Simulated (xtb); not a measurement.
C₂H₆Al₂Cl₄, singlet, geometry from GFN2-xTB (such geometries of metal compounds can be far from the true shape); GFN-FF in xtb.

Here is a job for xtb.
```
$ xtb mol.xyz --gfnff --json

# file mol.xyz
14

Al     1.28354974    -0.00405151    -0.04293520
Al    -1.28327650     0.00430630    -0.05042458
C      0.00687997     1.75758629    -0.39657645
H      0.87197614     2.30426671     0.01970951
H     -0.85705231     2.30989658     0.01466463
H      0.01070645     1.96950739    -1.47152813
Cl     1.90567531    -0.01135752     1.88696771
Cl     2.56716234    -0.00392659    -1.61095405
C     -0.00453054    -1.75539543    -0.40619720
H     -0.87203976    -2.30432603     0.00202799
H      0.85698869    -2.30995590     0.00707288
H     -0.00206167    -1.96144605    -1.48229355
Cl    -1.91668763     0.00108843     1.87581498
Cl    -2.55768920     0.01276038    -1.62590713
```

It wrote (shortened):

```
   ID    Z sym.   atoms
    1   13 Al     1, 2
    2    6 C      3, 9
    3    1 H      4-6, 10-12
    4   17 Cl     7, 8, 13, 14

           -------------------------------------------------
          |                Calculation Setup                |
           -------------------------------------------------

          ==================== Thresholds ====================
          CN  :   150.00000
          rep :   500.00000
          disp:  2500.00000
          HB1 :   250.00000
          HB2 :   450.00000

          Pauling EN used:
          Z : 1  EN :  2.20
          Z : 6  EN :  2.55
          Z :13  EN :  1.61
          Z :17  EN :  3.16
          electric field strengths (au): 0.000

           -------------------------------------------------
          |           Force Field Initialization            |
           -------------------------------------------------

          distances ...
          ----------------------------------------
          generating topology and atomic info file ...
          pair mat ...
          computing topology distances matrix with Floyd-Warshall algo ...
          making topology EEQ charges ...
          #fragments for EEQ constrain: 1
          ----------------------------------------
          generating topology and atomic info file ...
          pair mat ...
          computing topology distances matrix with Floyd-Warshall algo ...
          making topology EEQ charges ...
          #fragments for EEQ constrain: 1
          rings ...
          # BATM   20
          # H in HB   6
          doing iterative Hueckel for 2 subsystem(s) ...

  atom   neighbors  erfCN metchar sp-hybrid imet pi  qest     coordinates
    1  Al      5    3.88   0.13         5    1    0   0.199    2.425557   -0.007656   -0.081136
    2  Al      5    3.88   0.13         5    1    0   0.199   -2.425041    0.008138   -0.095289
    3  C       3    3.89   0.00         3    0    0  -0.121    0.013001    3.321357   -0.749421
    4  H       1    0.98   0.01         0    0    0   0.067    1.647796    4.354433    0.037246
    5  H       1    0.98   0.01         0    0    0   0.067   -1.619594    4.365072    0.027712
    6  H       1    0.97   0.00         0    0    0   0.067    0.020232    3.721830   -2.780785
    7  Cl      1    0.98   0.00         0    0    0  -0.140    3.601204   -0.021463    3.565852
    8  Cl      1    0.98   0.00         0    0    0  -0.140    4.851234   -0.007420   -3.044262
    9  C       3    3.89   0.00         3    0    0  -0.121   -0.008561   -3.317217   -0.767601
   10  H       1    0.98   0.01         0    0    0   0.067   -1.647916   -4.354545    0.003832
   11  H       1    0.98   0.01         0    0    0   0.067    1.619474   -4.365184    0.013366
   12  H       1    0.97   0.00         0    0    0   0.067   -0.003896   -3.706596   -2.801129
   13  Cl      1    0.98   0.00         0    0    0  -0.140   -3.622015    0.002057    3.544777
   14  Cl      1    0.98   0.00         0    0    0  -0.140   -4.833332    0.024114   -3.072519

          #atoms :   14
          #bonds :   15
          #angl  :   26
          #tors  :   62
          #nmol  :   1
          #optfrag :   1
           -------------------------------------------------
          |                   G F N - F F                   |
          |          A general generic force-field          |
          |                  Version 1.0.3                  |
           -------------------------------------------------
          Number of HB bonds (bound hydrogen)     360
          Number of HB bonds (unbound hydrogen)   180
          Number of XB bonds                      110

         :::::::::::::::::::::::::::::::::::::::::::::::::::::
         ::                     SUMMARY                     ::
         :::::::::::::::::::::::::::::::::::::::::::::::::::::
         :: total energy              -1.337267235771 Eh    ::
         :: gradient norm              0.204252712100 Eh/a0 ::
         ::.................................................::
         :: bond energy               -1.426038521320 Eh    ::
         :: angle energy               0.003822003922 Eh    ::
         :: torsion energy             0.002585348834 Eh    ::
         :: repulsion energy           0.132808778481 Eh    ::
         :: electrostat energy        -0.037823598757 Eh    ::
         :: dispersion energy         -0.012379092214 Eh    ::
         :: HB energy                 -0.000014684759 Eh    ::
         :: XB energy                  0.000000000000 Eh    ::
         :: bonded atm energy         -0.000227469957 Eh    ::
         :: external energy            0.000000000000 Eh    ::
         :: add. restraining           0.000000000000 Eh    ::
         :: total charge               0.000000000000 e     ::
         :::::::::::::::::::::::::::::::::::::::::::::::::::::

           -------------------------------------------------
          |                Property Printout                |
           -------------------------------------------------

molecular dipole:
                 x           y           z       tot (Debye)
 q only:        0.001       0.001      -0.347       0.883

           -------------------------------------------------
          | TOTAL ENERGY               -1.337267235771 Eh   |
          | GRADIENT NORM               0.204252712100 Eh/α |
           -------------------------------------------------
########################################################################
[WARNING] Runtime exception occurred
-1- gfnff_setup: Could not read topology file.
########################################################################

normal termination of xtb
```
